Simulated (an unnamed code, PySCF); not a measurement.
Pulling on the Ga1–F4 bond in FGaH4O (SMILES O.[F][GaH2]) (multiplicity 1 held, fragments rigid). Energies count from the point at 1.816 Å.
Geometry at that point (charge 0, multiplicity 1):
```xyz
7

Ga     0.355    -0.419    -0.046
H      0.628    -1.193     1.278
H      1.267    -0.187    -1.296
F     -1.414    -0.283    -0.433
O      0.038     1.628     0.612
H     -0.908     1.600     0.386
H      0.442     2.302     0.050
```

Restricted levels (R-, RO-) in cc, def2 and unpolarised 6-31G sets keep to the state of the molecule at rest. Unrestricted levels (U-) break spin symmetry where that is lower. Left out are points that failed, MP2 points in a non-variational dive below the minimum, coupled-cluster points behind a sign of a changed root (a jump of the amplitudes, or a one-step jump against full CI or MRCI), small-basis points behind a change of solution, and semi-empirical points at long bonds. Levels need not reach the same state.

Frozen-core correlation. Filled d and f shells under p-block atoms count as core. Rows in 3-21G, LANL2DZ carry no dispersion term and start afresh at each structure; the Pople sets are all-electron and without relativity. LANL2DZ brings its own core potentials from Na on.

The values were computed with the unnamed code; PySCF for 3-21G rows, LANL2DZ rows. Each number belongs to the level named beside it.

Energies in kJ/mol.

| R (Å) | R-HF/3-21G | U-HF/cc-pVTZ | R-r2SCAN/cc-pVTZ | R-B3LYP/LANL2DZ | R-CCSD/cc-pVTZ |
|---|---|---|---|---|---|
| 1.452 | 209 | 238 | 243 | 180 | 258 |
| 1.634 | 10 | 32 | 37 | 28 | 41 |
| 1.816 | 0 | 0 | 0 | 0 | 0 |
| 1.997 | 62 | 35 | 29 | 25 | 29 |
| 2.179 | 146 | 93 | 81 | 73 | 84 |
| 2.451 | 276 | 188 | 169 | 158 | 177 |
| 2.723 | 391 | 276 | 251 | 239 | 265 |
| 3.177 | 540 | 396 | 361 | 352 | 387 |
| 3.631 | 650 | 432 | 440 | 435 | 482 |
| 4.176 | 752 | left out | 503 | 502 | 567 |
| 4.902 | 848 | left out | 550 | 556 | left out |
| 5.810 | 916 | 443 | 578 | left out | left out |

Doubts at one or more of the structures used: a restricted determinant that unrestricted orbitals would lower (R-HF/3-21G, R-r2SCAN/cc-pVTZ, R-B3LYP/LANL2DZ, R-CCSD/cc-pVTZ); a spin-contaminated determinant (U-HF/cc-pVTZ); T1 above 0.05 (R-CCSD/cc-pVTZ).
